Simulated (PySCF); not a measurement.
(ClZn-mu-Br)2: computed shieldings and shifts

(ClZn-mu-Br)2, Br2Cl2Zn2.

Geometry (Å), atoms numbered from 1 in this order:
```xyz
6

Zn   -1.0111    1.1191    0.5221
Cl   -2.3949    2.5677    1.1964
Br   -1.3767   -0.9103   -0.7726
Zn    1.0327   -1.1504   -0.5448
Cl    2.4152   -2.6002   -1.2193
Br    1.3979    0.8781    0.7489
```

GIAO calculations in PySCF 2.14 on the PBE0-D3(BJ)/def2-SVP structure: isolated species, non-relativistic, equivalent atoms averaged; basis pcSseg-1 (pcSseg-2 on Zn).

Problem. Give the isotropic shieldings (ppm) with B3LYP, PBE, PBE0.

Solution. 
| atoms | environment | B3LYP | PBE | PBE0 |
| --- | --- | --- | --- | --- |
| Br3/Br6 | bromine bonded to 2 Zn | 2487 | 2386 | 2544 |
| Zn1/Zn4 | Zn bonded to 2 Br, Cl | 1567 | 1511 | 1588 |
| Cl2/Cl5 | chlorine bonded to Zn | 986 | 951 | 1009 |
| HOMO–LUMO gap (eV) | – | 6.40 | 4.71 | 6.99 |

Problem. And the chemical shifts, against references computed in the same way?

Solution. 
```json
{"atoms": "Br3/Br6", "nucleus, reference": "⁷⁹Br, HBr", "B3LYP": "58", "PBE": "165", "PBE0": "40"}
{"atoms": "Cl2/Cl5", "nucleus, reference": "³⁵Cl, HCl", "B3LYP": "-56", "PBE": "-17", "PBE0": "-65"}
```

Problem. Which part of the shielding of Br3/Br6 depends on the functional?

Solution. Diamagnetic: B3LYP 3124, PBE 3123, PBE0 3123 ppm; paramagnetic: B3LYP -637, PBE -736, PBE0 -579 ppm. The diamagnetic part, set mainly by inner electrons, hardly moves; the paramagnetic part goes with low-lying magnetically allowed excitations and carries the spread.

Relativistic effects, spin–orbit coupling among them, are left out; they matter for Br and for the light atoms bonded to it.

Wall times with 6 atoms in the input: B3LYP/pcSseg-1 Zn:pcSseg-2 NMR shielding, 2.7 min; PBE/pcSseg-1 Zn:pcSseg-2 NMR shielding, 3 min; PBE0/pcSseg-1 Zn:pcSseg-2 NMR shielding, 3.3 min. They ran on one thread of Intel Xeon at 2.5 GHz. This isn't a like-for-like benchmark. The hosts were shared with other jobs, which can slow a run.
